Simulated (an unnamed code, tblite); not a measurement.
Cost and result up the ladder for Si3C6F6, a cluster (15 atoms). Total charge 0; singlet. Geometry: r2SCAN-D4/def2-SVP.

```xyz
15

F    -2.751    0.129    2.677
Si   -1.601   -0.758    1.999
F    -1.584   -2.180    2.736
C     0.019    0.062    2.076
C     1.065    0.581    1.686
Si    2.331    1.191    0.534
F     2.573    2.767    0.692
F     3.738    0.457    0.752
C     1.596    0.779   -1.076
C     0.782    0.346   -1.893
Si   -0.730   -0.433   -2.533
F    -1.571    0.570   -3.457
F    -0.406   -1.740   -3.401
C    -1.615   -0.842   -0.999
C    -1.847   -0.928    0.207
```

The unnamed code on 4 threads of Arm Neoverse V1 on a shared host; xTB runs through tblite. Times are rough, summed over both states, and most runs start from the orbitals of an earlier one. PBE0-D4/def2-SVP serves as the yardstick here, not as an exact answer. The other state is a triplet.

The xTB rows come from tblite.

xTB has no spin-polarisation term.

| level | functions | wall time | vertical triplet (eV) | difference from PBE0-D4/def2-SVP (eV) |
| --- | --- | --- | --- | --- |
| GFN1-xTB | 75 | - | 4.34 | 0.09 |
| GFN2-xTB | 75 | - | 4.21 | -0.04 |
| PBE-D4/def2-SVP | 222 | 26 s | 4.28 | 0.03 |
| PBE0-D4/def2-SVP | 222 | 38 s | 4.25 | 0.00 |
